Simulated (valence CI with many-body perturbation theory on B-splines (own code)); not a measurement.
# Ts¹⁰²⁺: key properties

Method: valence CI with perturbative core correlation (CI+MBPT): five valence electrons over a frozen Dirac-Fock core [Ne], a basis of 9 s, 9 p, 8 d, 6 f, 3 g, 1 h functions for each j, with the one-electron correlation potential Σ1 (screened to all orders), the two-electron term Σ2, the three-electron term Σ3, Breit, model QED; selected single and double excitations, second order for the rest (own B-spline code, finite nucleus).

No measured spectrum was set against this ion. As an estimate, large intervals hold to a few tenths of a per cent, small ones and those within an open d or f shell to about a per cent. Among the levels kept, up to 630 cm⁻¹ of a level comes from second order outside the variational space, and about a tenth of that is noise between levels of different J, which matters for small intervals. The start configuration was taken from a lighter ion of the sequence.

Levels are named by their leading jj configuration (3d3/2^4 stands for four electrons in 3d with j = 3/2), which in mixed levels can hold well under half, so a name can repeat and another be missing.

Rates and lifetimes use the calculated energies. Strong lines usually hold to 10 to 20 %, long lifetimes can be off by a factor of two.

(1) What is the ground level?

(2) Among levels below 5569.2 eV, which E1 lines absorb most strongly from the ground level?

(3) What are the static dipole polarisabilities of the lowest levels?

(4) What is the ionisation energy?

(5) Name the longest-lived excited levels whose lifetime is computed, and their main decay.

(6) How well does LS coupling describe the low levels?

(7) Where does the other parity begin?

Answers

(1) (3s^2 3p1/2^2 3p3/2) J=3/2, composition 50 % 3s2.3p3 2P° + 28 % 3s2.3p3 2D° + 23 % 3s2.3p3 4S°, g = 1.299.

(2) to (3s^2 3p1/2 3p3/2 3d3/2) J=3/2 at 0.2842 nm, f = 0.841; to (3s^2 3p1/2 3p3/2 3d3/2) J=5/2 at 0.2862 nm, f = 0.598; to (3s^2 3p1/2 3p3/2 3d3/2) J=1/2 at 0.2846 nm, f = 0.285.

(3) (3s^2 3p1/2^2 3p3/2) J=3/2 0.000196 (tensor 9.0e-06) bohr³, of which the core gives 5.07e-06.

(4) 17837 eV.

(5) (3s^2 3p1/2^2 3d3/2) J=3/2 at 420.1 eV lives 27.2 ps, mostly by E1 to (3s^2 3p1/2^2 3p3/2) J=3/2; (3s^2 3p1/2 3p3/2 3d5/2) J=9/2 at 4930.4 eV lives 20.0 ps, mostly by E2 to (3s^2 3p1/2^2 3d5/2) J=5/2; (3s^2 3p1/2 3p3/2 3d3/2) J=7/2 at 4264.5 eV lives 15.9 ps, mostly by E2 to (3s^2 3p1/2^2 3d3/2) J=3/2.

(6) Among the lowest 20 levels the leading LS term, summed over configurations, holds 51 % on average. For single configurations the figures are 49 % in LS and 93 % in jj coupling. Terms mix most in the J = 3/2 level at 4256.0 eV, where the leading one holds 28 %.

(7) At (3s^2 3p1/2^2 3d3/2) J=3/2, 420.1 eV.

Run time: the calculation behind this took 2.4 min of wall time on one thread of Intel Xeon Platinum 8559C (Emerald Rapids). The host was shared, so the time is rough.
